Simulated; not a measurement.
Hf(C5H4Me)2(CCH)2 (C₁₆H₁₆Hf). Charge 0, multiplicity 1. Geometry PBE-D4/def2-SVP, basis def2-TZVP.

Cartesian coordinates in Å:
```
Hf -0.051 -0.310 0.092
C 1.770 0.864 1.469
C 1.515 1.262 2.893
C 2.313 -0.382 1.018
C 2.399 -0.356 -0.403
C 1.911 0.915 -0.847
C 1.533 1.663 0.307
H 0.681 1.988 2.958
H 2.416 1.735 3.338
H 1.250 0.380 3.508
H 2.594 -1.221 1.666
H 2.785 -1.160 -1.042
H 1.860 1.264 -1.885
H 1.111 2.674 0.310
C -1.347 -0.304 -2.109
C -1.685 0.974 -2.820
C -0.178 -1.104 -2.296
C -0.275 -2.260 -1.461
C -1.517 -2.188 -0.761
C -2.166 -0.982 -1.146
H -2.222 1.673 -2.150
H -2.336 0.771 -3.697
H -0.776 1.485 -3.194
H 0.644 -0.874 -2.986
H 0.466 -3.066 -1.379
H -1.887 -2.916 -0.031
H -3.127 -0.616 -0.765
C -0.272 -1.599 1.876
C -0.430 -2.249 2.921
H -0.586 -2.810 3.834
C -1.398 1.373 0.603
C -2.163 2.291 0.936
H -2.835 3.083 1.243
```

```
run  HOMO (eV)  LUMO (eV)
  A      -5.50      -2.40
  B      -6.55      -1.70
  C      -7.75      -0.66
  D      -5.73      -2.36
  E      -5.58      -2.51
```

In the def2 sets Hf takes a core potential; there is no spin–orbit coupling. Single mean-field runs in def2-TZVP are fitted with def2-universal-jkfit.

**Question.** The runs used CAM-B3LYP, PBE, PBE0, r2SCAN, revPBE. Estimate which is which.

**Answer.** A revPBE (0 % exact exchange); B PBE0 (25 % exact exchange); C CAM-B3LYP (range-separated); D r2SCAN (0 % exact exchange); E PBE (0 % exact exchange). Exact exchange lowers occupied and raises empty levels; among semilocal functionals meta-GGAs tend to open the gap a little, and such runs are hard to tell apart. The gap grows from 3.06 eV (PBE) to 7.08 eV (CAM-B3LYP).

Timing: 5 timed runs behind this (inputs of 33 atoms) took 13 to 20 s of wall time each (median 17 s), on one NVIDIA H100 GPU, with 2 threads of AMD EPYC 7R13. Among them: PBE-D4/def2-TZVP single point, 14 s. Launch command: `dft run in.yaml --threads 2 --pin off --events-out ev --progress --plain --max-ram 32768MiB --backend cuda --devices 0, --max-vram 18GiB`. The hosts and some GPUs were shared with other jobs. The program was a development build.
